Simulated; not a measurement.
The numbers below are computed, except where a source is named.
Charge is removed step by step from the 7s1/2 level of neutral livermorium, starting from [Rn] 5f14 6d10 7s2 7p4. Code: a radial shooting solver on a logarithmic mesh with Libxc functionals. Model: Dirac Kohn-Sham, BLYP, spin-unpolarised, spherical densities, finite nucleus; open shells fill j = l - 1/2 first; Fermi nuclear charge, rms radius 6.12 fm (estimated from 0.836 A^(1/3) + 0.57 fm).

| removed (e) | E - E(0) (eV) | eigenvalue (eV) | E minus straight line (eV) |
|---|---|---|---|
| 0 | 0.000 | -19.911 | 0.000 |
| 0.125 | 2.556 | -20.983 | -0.494 |
| 0.25 | 5.247 | -22.081 | -0.853 |
| 0.375 | 8.077 | -23.203 | -1.072 |
| 0.5 | 11.048 | -24.346 | -1.150 |
| 0.625 | 14.164 | -25.508 | -1.084 |
| 0.75 | 17.426 | -26.687 | -0.872 |
| 0.875 | 20.836 | -27.883 | -0.511 |
| 1 | 24.397 | -29.094 | 0.000 |

Removing the whole electron costs 24.397 eV by Delta-SCF, against 19.911 eV from minus the eigenvalue at the starting occupation. Slater's transition state (half an electron removed) gives 24.346 eV. Integrating minus the eigenvalue over the occupation (Janak's theorem) gives 24.397 eV. The mean slope of the eigenvalue, de/dn, is 9.18 eV per electron.

Time and hardware: 9 timed runs behind this needed 0.22 to 0.24 s of wall time each (median 0.23 s), on one thread (processor not recorded).
